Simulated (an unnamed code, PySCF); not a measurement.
Species: C$_{3}$H$_{6}$O, charge 0, singlet. C3H6O (SMILES C(=O)CC).
B3LYP-D3(BJ)/def2-TZVP minimum from the unnamed code:
```
C
H 1 1.0974
H 1 1.0974 2 104.64
C 1 1.5046 2 106.76 3 -112.95
O 4 1.2036 1 124.95 2 -124.25
H 4 1.1116 5 120.34 1 -180.00
C 1 1.5207 2 111.77 3 121.15
H 7 1.0900 1 110.90 2 -178.90
H 7 1.0900 8 107.31 1 121.26
H 7 1.0903 8 108.46 9 116.98
```
Charge 0, spin multiplicity 1.

Atomisation energy term by term, kcal/mol (programs: the unnamed code). Open shells are spin-unrestricted; no spin-orbit coupling. Correlated methods leave the cores frozen. Rows without X2C or -DK are non-relativistic. CBS(X,Y): correlation extrapolated as X^-3, Hartree-Fock from the larger set. A bracket is a step between two methods taken in the basis named. '+ core + X2C': CCSD(T) terms for core correlation (cc-pwCVTZ) and scalar relativity (cc-pVTZ-DK). For partners of very few electrons the exact lower level stands in for a higher one.

```
term                                                          basis  kcal/mol
-----------------------  ------------------------------------------  --------
Hartree-Fock                                                cc-pVQZ    715.60
CCSD correlation                               CBS(cc-pVTZ,cc-pVQZ)    238.87
(T)                                            CBS(cc-pVTZ,cc-pVQZ)     15.64
CCSDT(Q) - CCSD(T)                                          cc-pVDZ      0.77
core correlation                                          cc-pwCVTZ      3.67
scalar relativity                                   X2C, cc-pVTZ-DK     -0.72
minus zero-point energy  Hessian by PySCF at B3LYP-D3(BJ)/def2-TZVP    -52.76
sum: D0                                                                 921.1
```
